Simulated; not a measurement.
The gradient vanishes at this geometry of SbH2Cl.

```xyz
4

Sb     0.1203     0.2083     0.0000
H      1.7675     0.0446     0.0000
H     -0.8451     1.5529     0.0000
Cl    -1.0426    -1.8059     0.0000
```
Charge 0, spin multiplicity 1.

A frequency calculation with PBE/def2-TZVP with def2 ECPs, restricted follows. What does it show?

First-order saddle, 1348i cm⁻¹. Vibrational wavenumbers (cm⁻¹): 1348i, 377, 431, 645, 2077, 2146. The lowest imaginary mode moves mainly H2, H3. Stepping along it and relaxing lowers the energy by 61.6 kcal/mol: the bonds are kept, in a shape that is pyramidal, angles summing to 278° (that point against this one: H–Sb 1.73 against 1.66 Å; Cl–Sb 2.38 against 2.33 Å; corresponding bond angles differing by up to 42°), and the point group is then Cs (minimum).
